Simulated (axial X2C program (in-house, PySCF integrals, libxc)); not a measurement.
HsS with a deliberately poor setting

Computed with an in-house relativistic program for diatomic molecules.

The run was started with this input:
```json
{"zs": [108, 16], "q": 0, "bas": ["dyall-v2z", "dyall-v2z"], "levels": ["PBE0", "HF", "LDA", "r2SCAN0"], "cc": false, "r0": 2.19, "npts": 10, "nst": 2, "ntry": 6, "opt": {"nrad": 45, "nth": 6}}
```
```bash
python so2c.py task.json out
```

Keys: zs atomic numbers; q charge; bas basis sets; levels methods; cc coupled cluster on or off; r0 starting distance in Å; npts points on the curve; nst determinants followed; ntry starts of the search; nrad radial grid points; nth angular grid points. HF also brings MP2.

One numerical setting was spoiled on purpose. Which, and what came out?

Integration grid too coarse. The grid acts on the functional rows and the state search only. States: spin-free M_S = 2, Λ = 0; 2c Ω = 0. The apparent results, which are not to be taken for properties of HsS:

```json
{"Hamiltonian": "spin-free", "level": "PBE0", "points converged": "10 of 10", "Re (Å)": "2.162", "ωe (cm⁻¹)": "537", "De (eV)": "4.18", "curve-fit residual (μEh)": "0.41"}
{"Hamiltonian": "spin-free", "level": "HF", "points converged": "10 of 10", "Re (Å)": "2.169", "ωe (cm⁻¹)": "480", "De (eV)": "1.76", "curve-fit residual (μEh)": "6.7"}
{"Hamiltonian": "spin-free", "level": "MP2", "points converged": "10 of 10", "Re (Å)": "2.122", "ωe (cm⁻¹)": "680", "De (eV)": "3.75", "curve-fit residual (μEh)": "120"}
{"Hamiltonian": "spin-free", "level": "LDA", "points converged": "10 of 10", "Re (Å)": "2.164", "ωe (cm⁻¹)": "526", "De (eV)": "5.50", "curve-fit residual (μEh)": "0.18"}
{"Hamiltonian": "spin-free", "level": "r2SCAN0", "points converged": "10 of 10", "Re (Å)": "2.156", "ωe (cm⁻¹)": "546", "De (eV)": "3.93", "curve-fit residual (μEh)": "1.6"}
{"Hamiltonian": "2c", "level": "PBE0", "points converged": "10 of 10", "Re (Å)": "2.152", "ωe (cm⁻¹)": "545", "De (eV)": "4.10", "curve-fit residual (μEh)": "0.087"}
{"Hamiltonian": "2c", "level": "HF", "points converged": "10 of 10", "Re (Å)": "2.124", "ωe (cm⁻¹)": "587", "De (eV)": "1.42", "curve-fit residual (μEh)": "0.66"}
{"Hamiltonian": "2c", "level": "MP2", "points converged": "10 of 10", "Re (Å)": "2.133", "ωe (cm⁻¹)": "567", "De (eV)": "3.90", "curve-fit residual (μEh)": "1.5"}
{"Hamiltonian": "2c", "level": "LDA", "points converged": "10 of 10", "Re (Å)": "2.158", "ωe (cm⁻¹)": "527", "De (eV)": "5.51", "curve-fit residual (μEh)": "0.084"}
{"Hamiltonian": "2c", "level": "r2SCAN0", "points converged": "10 of 10", "Re (Å)": "2.142", "ωe (cm⁻¹)": "556", "De (eV)": "3.70", "curve-fit residual (μEh)": "2.4"}
```

Time and hardware: 11 timed runs behind this (inputs of 2 atoms) took 1.7 to 51 s of wall time each (median 9.8 s), on one thread of Arm Neoverse N1. The hosts were shared, so the times are rough.
